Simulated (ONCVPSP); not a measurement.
## PBE ONCV dataset for caesium (Cs), scalar-relativistic all-electron reference.

- Element: Cs (Z = 55)
- Generator: ONCVPSP 4.0.1
- Type: optimised norm-conserving Vanderbilt (ONCV)
- Functional: PBE
- Relativity: scalar-relativistic
- Frozen core: [Xe]
- Valence charge: 1
- Reference configuration: 6s1
- Partial waves: 6s: rc 4.00 bohr, ncon 4, nbas 8, qcut 1.9 1/bohr, 2 projectors, debl 2.3 Ha; p scattering state at 0.13 Ha: rc 3.75 bohr, ncon 4, nbas 9, qcut 2.3 1/bohr, 2 projectors, debl 1.1 Ha; d scattering state at 0.02 Ha: rc 3.90 bohr, ncon 5, nbas 8, qcut 2.3 1/bohr, 2 projectors, debl 2.8 Ha
- Local potential: polynomial inside 2.90 bohr (lpopt 5, dvloc0 0 Ha)
- Core correction: Teter function, fcfact 3, rcfact 1.15

All-electron outer shells of the reference configuration (PBE, scalar-relativistic, ld1.x):

```csv
shell,level (eV),outermost node (bohr),outermost maximum (bohr)
6s,-2.09,2.11,4.80
```

Question: Is a potential produced?

Answer: No. ONCVPSP 4.0.1 stopped with "ERROR pspot: first pseudo wave function has node, program will stop": the optimised pseudo-wave of the first projector has a node, so the radial equation cannot be inverted for a potential. It happened in the s channel.

Cost: the ONCVPSP run behind this lasted 0.46 s of wall time on one thread (processor not recorded).
